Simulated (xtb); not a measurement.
Here is a job for xtb.
```
$ xtb mol.xyz --gfn 0 --json

# file mol.xyz
8

B     -0.91491923     0.11210003    -0.01661920
N      0.73087909    -0.08955061     0.01327617
H     -1.31399349    -0.64168266    -0.84737361
H     -1.09154966     1.25500958    -0.29974635
H     -1.29004994    -0.16052617     1.07999077
H      0.93390981    -1.05286399     0.25124010
H      1.12008257     0.53455889     0.70957279
H      1.10004319     0.13185843    -0.90352092
```

What does this run give for the HOMO-LUMO gap, partial charges in atom order, total energy?


| Quantity | Result |
|---|---|
| HOMO-LUMO gap | 7.35 eV |
| partial charges in atom order | B1 -0.16, N2 -1.23, H3 0.11, H4 0.11, H5 0.11, H6 0.35, H7 0.35, H8 0.35 |
| total energy | -7.6151 Eh |
